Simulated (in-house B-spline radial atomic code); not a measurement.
**The rutherfordium ion Rf⁴⁺: [Rn] 5f14**

All numbers are computed (Dirac-Kohn-Sham BLYP, spherical fractional occupations; Fermi nucleus of rms radius 5.95324 fm) with an all-electron radial atomic-structure program (B-spline basis), not measured.

Z_r = [3n² - l(l+1)]/(2<r>); Z_e = n√(-2ε); the last column is Slater's effective charge. Values are occupation-weighted means over j. An effective charge above Z reflects the relativistic contraction of the inner shells.

```
shell  electrons   ε (eV)  <r> (bohr)     Z_r     Z_e  Slater
   1s          2  -157170     0.01125  133.37  107.48  103.70
   2s          2   -30866     0.04625  129.73   95.26   99.85
   2p          6   -25163     0.04463  112.04   86.01   99.85
   3s          2    -8113      0.1214  111.20   73.26   92.75
   3p          6  -6542.2      0.1273   98.21   65.78   92.75
   3d         10  -5104.9      0.1187   88.47   58.11   82.85
   4s          2  -2237.8      0.2613   91.86   51.30   76.25
   4p          6  -1718.4      0.2843   80.90   44.95   76.25
   4d         10  -1190.5      0.2971   70.68   37.42   64.85
   4f         14  -720.95      0.2857   63.01   29.12   53.45
   5s          2  -558.88      0.5259   71.31   32.05   46.35
   5p          6  -387.39      0.5945   61.40   26.68   46.35
   5d         10  -206.94      0.6897   50.02   19.50   32.85
   6s          2  -115.01        1.14   47.37   17.44   14.35
   6p          6  -73.624       1.413   37.51   13.96   14.35
   5f         14  -55.477      0.9357   33.67   10.10   21.45
```

The least bound orbital is 5f7/2 at -54.18 eV, while the most diffuse is 6p3/2 (<r> = 1.495 bohr against 0.9473 bohr): energy order and size order differ.

Spin-orbit splittings of the orbital energies (j = l + 1/2 above j = l - 1/2 when positive): 2p 7193 eV, 3p 1709 eV, 3d 317.6 eV, 4p 472.1 eV, 4d 81.68 eV, 4f 23.21 eV, 5p 126.6 eV, 5d 18.49 eV, 6p 21.12 eV, 5f 3.014 eV.

For the 1s electron the small component carries 17.1 % of the norm, the zero-frequency Breit interaction raises the level by 794.6 eV, self-energy by 590.8 eV, and vacuum polarisation lowers it by 180 eV.

The calculation behind this took 2.7 s of wall time on one thread (processor not recorded).
